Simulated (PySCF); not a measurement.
gallium atom (Ga), doublet.

Here is a job for PySCF.
```python
from pyscf import gto, scf

mol = gto.Mole()
mol.atom = '''
    Ga    0.00000000    0.00000000    0.00000000
'''
mol.basis = 'def2-sv(p)'
mol.spin = 1
mol.verbose = 4
mol.build()

mf = scf.UHF(mol)
mf.kernel()
mf.analyze()
```

Give the total energy at the level HF/def2-SV(P) (PySCF).

-1922.9741 Eh

Estimate the <S^2> that HF/def2-SV(P) returns for this input.

0.759

What dipole moment does HF/def2-SV(P) give?

0.00 D

Give the HOMO energy at the level HF/def2-SV(P).

-5.83 eV

What number of basis functions does HF/def2-SV(P) give?

32

These values belong to the state on which the SCF converged, which isn't shown to be the lowest.
